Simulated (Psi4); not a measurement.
acetone (C₃H₆O), singlet, at a GFN2-xTB geometry. Base run: M06-2X/6-31G* in Psi4.

Input for Psi4:
```
memory 2 GB

molecule {
0 1
O    -0.00202356    0.00502782    1.40163302
C    -0.00028613    0.00071094    0.19819253
C    -0.00598572    1.26596943   -0.62421820
C     0.00777494   -1.27041500   -0.61510003
H     0.00018810    2.13672408    0.02569315
H    -0.00028442   -2.13648476    0.04102096
H    -0.89240581    1.29081337   -1.25420279
H     0.86770223    1.28962202   -1.27163889
H     0.89601009   -1.29976872   -1.24232811
H    -0.86404026   -1.29872071   -1.26485435
}

set {
  basis 6-31g*
}

energy('m06-2x')
print_variables()
```

Each row names what was changed in the base input (with any setting that the change needs).

```tsv
change	ΔE vs base (µEh)	SCF cycles	grid points	basis functions
base	0.0	8	213430	72
puream = false	0.0	8	213430	72
guess = sap	0.0	9	213430	72
dft_spherical_points = 110	-433	8	77862	72
guess = huckel	0.0	9	213430	72
guess = modhuckel	0.0	9	213430	72
puream = true	1920	8	213430	68
e_convergence = 1e-4	0.0	8	213430	72
scf_type = out_of_core	-104	8	213430	72
dft_basis_tolerance = 1e-8	0.0	8	211132	72
basis_guess = true	0.0	7	213430	72
scf_type = pk	-104	8	213430	72
dft_radial_scheme = mura	-3.2	8	216228	72
```
